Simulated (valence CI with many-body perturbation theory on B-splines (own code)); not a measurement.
Results of a calculation; reference values are marked as such.
No XX: magnetic and hyperfine properties of the levels

Method: valence CI with perturbative core correlation (CI+MBPT): five valence electrons over a frozen Dirac-Fock core [Xe] 4f14 5d10, radial functions for each j: 7 s, 7 p, 7 d, 7 f, 4 g, 2 h, with the one-electron correlation potential Σ1, the two-electron term Σ2, the three-electron term Σ3, Breit, model QED; selected CI, second order for the rest, scaled by the run's own slope (own B-spline code, finite nucleus).

No measured spectrum was set against this ion. As an estimate, terms of the open shell hold to a few per cent of their energy, and close levels can change places; configurations with another count of f electrons can be misplaced by thousands of cm⁻¹. Among the levels kept, up to 1200 cm⁻¹ of a level comes from second order outside the variational space, and about a tenth of that is noise between levels of different J, which matters for small intervals.

A/g_I is the dipole constant over the nuclear g factor μ/I (μ in nuclear magnetons, uniformly magnetised nucleus), B/Q the quadrupole constant per barn. Both hold the static response of the core; the bare values leave it out. Large factors of s and p1/2 electrons are usually good to 5 to 10 %; those of open d and f shells near neutrality can be off by tens of per cent, and small factors of p3/2, d and f electrons come from cancelling terms and can be off by a factor of two or in sign, in half-filled shells by more. B is blank for J = 1/2, where it vanishes, and for nearly pure S terms. Energies count from the lowest level.

Levels are named by their leading jj configuration (3d3/2^4 stands for four electrons in 3d with j = 3/2), which in mixed levels can hold well under half, so a name can repeat and another be missing. Letters in brackets count levels of one name in rising energy.

```
                          Level  E (eV)      g  A/g_I (MHz)  A/g_I bare  B/Q (MHz/b)  B/Q bare
           (5f5/2^3 6s^2) J=9/2   0.000  0.789         2410        2390          723       615
           (5f5/2^3 6s^2) J=3/2   2.249  0.771         1300        1300         -370      -358
(5f5/2^2 5f7/2 6s^2) J=11/2 [a]   3.055  0.975         1890        2180         1450      1020
           (5f5/2^3 6s^2) J=5/2   3.800  0.776         2650        2500          793       609
 (5f5/2^2 5f7/2 6s^2) J=9/2 [a]   4.537  1.010         1980        2460        -1400     -1100
    (5f5/2^2 5f7/2 6s^2) J=13/2   4.950  1.051         1750        2280         3330      2300
 (5f5/2^2 5f7/2 6s^2) J=3/2 [a]   5.144  1.371          712        1770         -991      -844
 (5f5/2^2 5f7/2 6s^2) J=5/2 [a]   5.227  0.962         1880        2030        -2790     -2130
 (5f5/2^2 5f7/2 6s^2) J=7/2 [a]   5.471  1.015         2020        2470        -3030     -2290
    (5f5/2^2 5f7/2 6s^2) J=15/2   6.287  1.087         1610        2290         5730      3930
 (5f5/2^2 5f7/2 6s^2) J=7/2 [b]   6.340  1.066         1630        1980         1750      1190
(5f5/2^2 5f7/2 6s^2) J=11/2 [b]   7.177  1.071         1610        2120         2030      1280
 (5f5/2^2 5f7/2 6s^2) J=3/2 [b]   7.237  1.046         1540        2140          591       545
     (5f5/2^2 5f7/2 6s^2) J=1/2   7.292  0.304         4180        4550                       
 (5f5/2^2 5f7/2 6s^2) J=5/2 [b]   7.303  1.143         1830        2610         2500      1880
 (5f5/2^2 5f7/2 6s^2) J=9/2 [b]   7.589  1.147         1610        2230         1540       943
(5f5/2 5f7/2^2 6s^2) J=13/2 [a]   7.599  1.002         1940        2120         4220      3120
 (5f5/2 5f7/2^2 6s^2) J=9/2 [a]   8.662  1.074         1830        2350        -1420     -1040
 (5f5/2 5f7/2^2 6s^2) J=7/2 [a]   8.874  1.046         1510        1740        -2720     -1980
    (5f5/2 5f7/2^2 6s^2) J=15/2   8.902  1.060         1660        2050         6280      4470
(5f5/2 5f7/2^2 6s^2) J=11/2 [a]   9.197  1.062         1560        1850         1440       968
 (5f5/2 5f7/2^2 6s^2) J=3/2 [a]   9.208  1.240         1340        1700         -323      -154
 (5f5/2 5f7/2^2 6s^2) J=5/2 [a]   9.972  1.178         2050        2590        -3170     -2360
 (5f5/2 5f7/2^2 6s^2) J=9/2 [b]  10.240  0.964        13200       12800         2300      1630
     (5f5/2 5f7/2^2 6s^2) J=1/2  10.485  0.356        10500        9770                       
(5f5/2 5f7/2^2 6s^2) J=11/2 [b]  10.548  1.128         1740        2370          722       451
 (5f5/2 5f7/2^2 6s^2) J=7/2 [b]  10.587  1.355          707        1810         5040      3520
     (5f5/2^2 6s^2 6p1/2) J=9/2  10.734  0.901        20300       19500         3310      2490
(5f5/2 5f7/2^2 6s^2) J=13/2 [b]  11.014  1.060         2020        2460         3790      2840
 (5f5/2 5f7/2^2 6s^2) J=3/2 [b]  11.160  1.021        -1530        -960         2410      1720
    (5f5/2 5f7/2^2 6s^2) J=17/2  11.480  1.057         1670        2070        10200      7340
 (5f5/2 5f7/2^2 6s^2) J=5/2 [b]  11.698  0.959        14000       13800        -89.7      29.6
     (5f5/2^2 6s^2 6p1/2) J=7/2  12.269  0.870       -23700      -22100         1020       402
          (5f7/2^3 6s^2) J=15/2  12.378  1.056         1660        1810         5860      4280
           (5f7/2^3 6s^2) J=9/2  12.467  1.125         1980        2380        -1180      -798
     (5f5/2^2 6s^2 6p1/2) J=5/2  12.551  0.793        43400       41300          341       655
 (5f5/2^2 5f7/2 6s^2) J=7/2 [c]  13.641  1.047         1320        1260         7260      5330
     (5f5/2^2 6s^2 6p1/2) J=3/2  13.749  0.817       -37700      -35900        -1230      -765
           (5f7/2^3 6s^2) J=3/2  14.023  1.020        -6100       -5600        -2780     -2010
          (5f7/2^3 6s^2) J=11/2  14.044  1.099         1250        1590         1270       952
```

Run time: the calculation behind this took 29 min of wall time on one thread of Intel Xeon at 2.3 GHz. The host was shared with other jobs.
